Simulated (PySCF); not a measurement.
C6H4N2. Atoms are numbered in the order given.

```xyz
12

N     -0.0077     3.2073     0.0000
C     -0.0196     2.0332     0.0000
C     -0.0230     0.6008     0.0000
C     -1.2318    -0.1307     0.0000
C     -1.1628    -1.5268     0.0000
C      0.1023    -2.1394     0.0000
N      1.2587    -1.4560     0.0000
C      1.1978    -0.1216     0.0000
H     -2.1963     0.3973     0.0000
H     -2.0780    -2.1368     0.0000
H      0.1850    -3.2409     0.0000
H      2.1550     0.4283     0.0000
```

Geometry optimised at PBE-D3(BJ)/def2-SVP.

The numbers are results of PBE/def2-TZVP in PySCF, not measurements.

Atomic charges (e):

```json
[
 {"atom": "N1", "IAO": "-0.22", "meta-Löwdin": "-0.20", "Löwdin": "0.08", "Mulliken": "0.05"},
 {"atom": "C2", "IAO": "0.13", "meta-Löwdin": "0.09", "Löwdin": "-0.16", "Mulliken": "-0.29"},
 {"atom": "C3", "IAO": "-0.06", "meta-Löwdin": "-0.04", "Löwdin": "-0.15", "Mulliken": "0.26"},
 {"atom": "C4", "IAO": "-0.10", "meta-Löwdin": "-0.07", "Löwdin": "-0.06", "Mulliken": "-0.19"},
 {"atom": "C5", "IAO": "-0.17", "meta-Löwdin": "-0.13", "Löwdin": "-0.14", "Mulliken": "-0.06"},
 {"atom": "C6", "IAO": "0.00", "meta-Löwdin": "0.01", "Löwdin": "-0.19", "Mulliken": "-0.06"},
 {"atom": "N7", "IAO": "-0.25", "meta-Löwdin": "-0.22", "Löwdin": "0.15", "Mulliken": "-0.14"},
 {"atom": "C8", "IAO": "0.01", "meta-Löwdin": "0.02", "Löwdin": "-0.15", "Mulliken": "-0.12"},
 {"atom": "H9", "IAO": "0.17", "meta-Löwdin": "0.14", "Löwdin": "0.16", "Mulliken": "0.14"},
 {"atom": "H10", "IAO": "0.17", "meta-Löwdin": "0.14", "Löwdin": "0.15", "Mulliken": "0.13"},
 {"atom": "H11", "IAO": "0.16", "meta-Löwdin": "0.13", "Löwdin": "0.15", "Mulliken": "0.13"},
 {"atom": "H12", "IAO": "0.17", "meta-Löwdin": "0.14", "Löwdin": "0.15", "Mulliken": "0.14"}
]
```

Computed Mayer and Wiberg (Löwdin basis) orders of the bonds:
```csv
bond,Mayer,Wiberg
N1–C2,3.07,3.24
C2–C3,0.96,1.27
C3–C4,1.35,1.43
C4–C5,1.47,1.59
C5–C6,1.39,1.58
C6–N7,1.49,1.77
C3–C8,1.30,1.43
N7–C8,1.54,1.81
C4–H9,0.96,0.82
C5–H10,0.94,0.82
C6–H11,0.96,0.84
C8–H12,0.97,0.84
```
